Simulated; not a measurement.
Task: Spin polarisation of the 5f9 shell in the berkelium ion Bk+. Start: [Rn] 5f(up 4.5, down 4.5) 7s(up 0.5, down 0.5); electrons of 5f are moved from spin down to spin up, other shells keep equal spins. All-electron calculation, scalar-relativistic Kohn-Sham, r2SCAN, spin-polarised, spherical densities, finite nucleus; meta-GGA in the generalised Kohn-Sham scheme; Fermi nuclear charge, rms radius of each element as measured or else 0.836 A^(1/3) + 0.57 fm. Program: a radial shooting solver on a logarithmic mesh with Libxc functionals. Estimate the energy gained and the exchange splitting at a moment of 5 Bohr magnetons.

Result: At moment 5 the spin-polarisation energy is -4.642 eV and the 5f exchange splitting 3.720 eV, that is 0.744 eV per Bohr magneton; E = -I m^2/4 would give I = 0.743 eV.

Timing: two timed runs behind this needed 0.44 s of wall time each, on one thread (processor not recorded).
